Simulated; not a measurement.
Pt60+, configuration [Ar] (the NIST ground configuration).

Calculated with a radial shooting solver on a logarithmic mesh with Libxc functionals: Dirac Kohn-Sham, HCTH/407, spin-unpolarised, spherical densities, point nucleus.

Energy parts (eV):
total: -397312.49
kinetic: 467618.01
electron-nucleus: -903170.16
Hartree: 43492.68
exchange-correlation: -5253.02

Orbitals (lengths in bohr, moments of r in powers of bohr; <r^-3> diverges for s and p1/2):
| orbital | occ. | eigenvalue (eV) | <r^2> | <1/r> | <r^-3> | <r> | small-component weight |
|---|---|---|---|---|---|---|---|
| 1s1/2 | 2 | -82902.78 | 0.0004061 | 93.99 | - | 0.01715 | 8.75e-02 |
| 2s1/2 | 2 | -18237.23 | 0.006028 | 23.27 | - | 0.07106 | 2.03e-02 |
| 2p1/2 | 2 | -17712.52 | 0.004268 | 23.16 | - | 0.05853 | 2.03e-02 |
| 2p3/2 | 4 | -15954.99 | 0.005404 | 19.03 | 19990 | 0.06672 | 1.82e-02 |
| 3s1/2 | 2 | -7128.384 | 0.03485 | 9.194 | - | 0.1745 | 7.78e-03 |
| 3p1/2 | 2 | -6927.792 | 0.03123 | 9.105 | - | 0.1638 | 7.70e-03 |
| 3p3/2 | 4 | -6472.427 | 0.03598 | 7.994 | 5505 | 0.1763 | 7.14e-03 |

The highest occupied level is 3p3/2 at -6472.4 eV. The density falls to 0.001 e/bohr^3 at r = 0.55 bohr. For comparison, the ionisation energy in NIST's Atomic Spectra Database is 6517 eV (theoretical). In exact Kohn-Sham theory the highest level is minus the ionisation energy, but local and semilocal functionals leave it too shallow, through self-interaction and a potential that decays too fast; potentials with the right tail come closer.

Timing: the calculation behind this took 0.09 s of wall time on one thread of Arm Neoverse N1. The host was shared with other jobs, which can slow a run.
